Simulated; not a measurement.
The numbers below are computed, except where a source is named.
Species: Cr5+. Configuration: [Ar] 3d1.

Level of theory: scalar-relativistic Kohn-Sham, SCAN, spin-unpolarised, spherical densities, finite nucleus; meta-GGA in the generalised Kohn-Sham scheme; Fermi nuclear charge, rms radius 3.6452 fm (a radial shooting solver on a logarithmic mesh with Libxc functionals).

Energy parts (eV):
total: -28425.465
kinetic: 28720.685
electron-nucleus: -66189.274
Hartree: 10307.539
exchange-correlation: -1264.414

Orbitals (lengths in bohr, moments of r in powers of bohr; <r^-3> diverges for s and p1/2):
orbital  occ.  eigenvalue (eV)  <r^-3>
1s          2        -5989.509       -
2s          2        -764.4875       -
2p          6        -655.1869   362.4
3s          2        -157.5658       -
3p          6        -126.5180   49.19
3d          1         -78.3774   5.022

The highest occupied level is 3d at -78.377 eV. For comparison, the ionisation energy in NIST's Atomic Spectra Database is 90.635 eV (measured). In exact Kohn-Sham theory the highest level is minus the ionisation energy, but local and semilocal functionals leave it too shallow, through self-interaction and a potential that decays too fast; potentials with the right tail come closer. The electron density at the nucleus is 1.151e+04 e/bohr^3 (large components only).

Beside tabulated values, note that spin-unpolarised runs miss the spin-polarisation part of the exchange energy of open shells.

Empty levels of this run are not shown, since the potential may be unsettled where no density lies.

The calculation behind this took 0.12 s on one thread (processor not recorded).
